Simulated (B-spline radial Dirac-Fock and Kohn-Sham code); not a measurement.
# Th¹¹⁺: L3-M23M23 lines in intermediate coupling

System: thorium as Th¹¹⁺, configuration 1s2 2s2 2p6 3s2 3p6 3d10 4s2 4p6 4d10 4f14 5s2 5p6 5d10 6s1.

The run's input, task.json:

```json
{"items": [{
  "Z": 90,
  "q": 11,
  "cfg": [[1, 0, 2], [2, 0, 2], [2, 1, 6], [3, 0, 2], [3, 1, 6], [3, 2, 10], [4, 0, 2], [4, 1, 6], [4, 2, 10], [4, 3, 14], [5, 0, 2], [5, 1, 6], [5, 2, 10], [6, 0, 1]],
  "A": 232,
  "rrms": 5.7848,
  "do": ["binding", "quiet", "double"]
}]}
```

Command: `python xray_run.py task.json out`

Calculated with an atomic code on a B-spline grid, using Dirac-Fock (average of configuration) total-energy differences with a finite nucleus, the Breit interaction including its frequency dependence, and self-energy and vacuum-polarisation corrections. The two-hole levels come from diagonalising the Coulomb interaction among the jj configurations; intensities are independent-particle Coulomb rates. Kinetic energies are from the vacuum level. Correlation and solid-state effects are left out. Open outer shells are spectators and are not coupled to the holes.

| kinetic energy (eV) | J | leading jj holes (weight) | leading LS term (weight) | intensity (%) |
| --- | --- | --- | --- | --- |
| 6350.6 | 0 | M2M2 (1.00) | ³P0 (0.65) | 0.0 |
| 7146.2 | 2 | M2M3 (1.00) | ¹D2 (0.68) | 32.6 |
| 7158.3 | 1 | M2M3 (1.00) | ³P1 (1.00) | 14.3 |
| 7918.0 | 0 | M3M3 (1.00) | ¹S0 (0.65) | 12.6 |
| 7942.0 | 2 | M3M3 (1.00) | ³P2 (0.68) | 40.5 |

The strongest line, by its leading LS label ³P2, lies at 7942.0 eV. The mean weight of the leading component is 1.00 in jj and 0.73 in LS coupling, so jj labels describe these levels better.
